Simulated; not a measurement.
Consider the ligand exchange at a B–O bond: `CBOC(C)=O` + `NCS` → `CBSCN` + `CC(=O)O`.

Gas-phase electronic energies from the program, PBE0-D4/def2-TZVP geometries. CCSD(T)/CBS is the MP2 limit (def2-TZVPP, def2-QZVPP) plus CCSD(T) − MP2 in def2-TZVPP, frozen cores. Functionals use def2-TZVPP. B3LYP here is the variant with VWN-RPA as its local correlation; programs differ in this. One conformer a species, not always the lowest.

```csv
level,ΔE (kcal/mol),difference from CCSD(T)/CBS
PBE-D4,-4.9,-4.3
r2SCAN-D4,-3.4,-2.8
PBE0-D4,-3.4,-2.8
B3LYP-D4,-0.9,-0.3
ωB97M-V,-0.5,0.1
B2PLYP,-0.5,0.1
PBE,-4.5,-3.9
PBE0,-3.0,-2.4
B3LYP,-0.1,0.5
HF/def2-TZVPP,4.5,5.1
MP2/def2-TZVPP,-1.9,-1.3
CCSD(T)/def2-TZVPP,-0.6,0.0
HF/def2-QZVPP,5.0,5.6
MP2/def2-QZVPP,-1.7,-1.1
HF/CBS(def2),5.1,5.7
MP2/CBS(def2),-1.9,-1.3
CCSD(T)/CBS,-0.6,0
```

Largest T1 diagnostic among the species: 0.015.

The D4 term adds −0.8 kcal/mol with B3LYP and −0.4 kcal/mol with PBE0; it sums over pairs of atoms, weighted by their polarisabilities, and B3LYP, whose exchange is more repulsive, gets the larger term. In def2-TZVPP, CCSD(T) changes the Hartree–Fock value by −5.0 kcal/mol (the triples alone add −1.2 kcal/mol) and MP2 changes it by −6.3 kcal/mol.

CCSD(T)/CBS has its own doubt, a few kJ/mol and more with outer-core shells, so smaller differences from it don't rank the levels.

Wall-clock times of runs on species here (8 to 13 atoms): PBE-D4/def2-TZVPP single point (4 runs), 1.1 to 2.2 s each; r2SCAN-D4/def2-TZVPP single point (4 runs), 1.6 to 4.1 s each; MP2/def2-QZVPP single point (4 runs), 8.5 to 21 s each; CCSD(T)/def2-TZVPP single point (4 runs), 15 s to 2.8 min each. They ran on 2 to 4 threads of Arm Neoverse V2 or Intel Xeon 6975P-C (where recorded). Some hosts were shared, and the program was a development build.
